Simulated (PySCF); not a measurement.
These 3 structures share the formula C3H8BNO. Method: PBE0-D3(BJ)/def2-SVP geometry optimisation, gas phase in PySCF 2.14.0. Energies are electronic, without zero-point or thermal terms, for one conformer each. No frequencies were run at this level. Point groups hold within 0.08 Å.

Task: Rank from lowest to highest electronic energy at this level (kcal/mol).
A. `[NH2:1][BH:2][O:3][CH:4]1[CH2:5][CH2:6]1` with N1–B2–O3–C4 -2°, B2–O3–C4–C5 148°
B. `[CH2:1]=[C:2]1[CH2:3][NH2+:4][BH2-:5][O:6]1` with C1–C2–C3–N4 -157°, C2–C3–N4–B5 -35°, C3–N4–B5–O6 36°, N4–B5–O6–C2 -24°
C. `[CH3:1][O+:2]([CH3:3])[BH2-:4][C:5]#[N:6]` with C1–O2–B4–C5 169°

Result: A (0.0), B (19.5), C (58.6).

As drawn, the lowest has a three-membered ring, an N–H bond and a B–N bond, which the highest lacks.

```csv
SMILES,E (Eh),E rel (kcal/mol),dipole (D),point group,"A, B, C (MHz)"
NBOC1CC1,-273.49782,0.0,2.68,C1,"8375, 2450, 2072"
C=C1C[NH2+][BH2-]O1,-273.46674,19.5,5.81,C1,"6862, 3423, 2457"
C[O+](C)[BH2-]C#N,-273.40437,58.6,7.37,C1,"7667, 2108, 1778"
```

Task: How do the relative energies change in single points at B3LYP/pcSseg-1 (no added dispersion term) on the same geometries?

Result: 
```
             SMILES  PBE0-D3(BJ)/def2-SVP (kcal/mol)  B3LYP/pcSseg-1 (kcal/mol)  shift
           NBOC1CC1                              0.0                        0.0    0.0
C=C1C[NH2+][BH2-]O1                             19.5                       21.1   +1.6
  C[O+](C)[BH2-]C#N                             58.6                       46.6  -12.0
```

Each column counts from its own lowest isomer. The order is unchanged; the largest shift is 12.0 kcal/mol.

Task: As an exercise, what shares would exp(−E/RT) give at 2000 K from these electronic energies alone (no entropy, no degeneracies)?

Result: RT = 3.974 kcal/mol: NBOC1CC1 99.3 %, C=C1C[NH2+][BH2-]O1 0.7 %, C[O+](C)[BH2-]C#N under 0.1 %.

Wall-clock times with 14 atoms in the input: B3LYP/pcSseg-1 NMR shielding (3 runs), 9.9 to 18 s each; PBE0-D3(BJ)/def2-SVP geometry optimisation (3 runs), 31 to 87 s each. They ran on one thread of Arm Neoverse N1 or Arm Neoverse V1. Each time covers all that its run computed. The hosts were shared with other jobs, which can slow a run.
